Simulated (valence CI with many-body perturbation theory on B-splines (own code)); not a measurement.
## Bh LXVIII: what each term of the Hamiltonian does

Calculated by configuration interaction combined with many-body perturbation theory (CI+MBPT): four valence electrons over a frozen Dirac-Fock core [Kr], a basis of 9 s, 9 p, 10 d, 8 f, 5 g, 3 h, 1 i functions for each j, with the one-electron correlation potential Σ1, the two-electron term Σ2, the three-electron term Σ3, Breit, model QED; selected CI, second order for the rest (own B-spline code, finite nucleus).

The last digits are not significant, and no measured levels were compared; by estimate large intervals hold to a few tenths of a per cent, small ones and those within an open d or f shell to about a per cent. The list stops below the first excitations out of the core. Only levels of the ground parity were solved; by the run's estimate the other parity begins above the list, which can be wrong where configurations are misplaced.

Each rung adds one term. CI alone is the Dirac-Coulomb CI over the frozen core; QED comes last and gives the full result, which names the levels. Energies are above (4d3/2^4) J=0 on the same rung, in cm⁻¹.

Levels are named by their leading jj configuration (3d3/2^4 stands for four electrons in 3d with j = 3/2), which in mixed levels can hold well under half, so a name can repeat and another be missing.

| Level | CI alone |
| --- | --- |
| (4d3/2^3 4d5/2) J=1 | 975605 |
| (4d3/2^3 4d5/2) J=4 | 1050840 |
| (4d3/2^3 4d5/2) J=2 | 1068570 |
| (4d3/2^3 4d5/2) J=3 | 1084960 |

Problem. What do these energies become with core correlation, Breit and QED?

Solution. (4d3/2^3 4d5/2) J=1 967282 (-8323); (4d3/2^3 4d5/2) J=4 1033510 (-17332); (4d3/2^3 4d5/2) J=2 1054930 (-13635); (4d3/2^3 4d5/2) J=3 1069500 (-15464).

Problem. How does the ionisation energy move along the ladder, and which term matters most?

Solution. CI alone 4887.0, + Σ1 4890.3, + Σ2 4893.4, + Σ3 4893.3, + Breit 4887.9, + QED 4888.2 eV. The largest step is Breit, -5.5 eV. NIST lists 4890 ± 40 eV (theoretical).

Timing: the calculation behind this needed 94 s of wall time on one thread of AMD EPYC 7B13 (Zen 3). The host was shared with other jobs, which can slow a run.
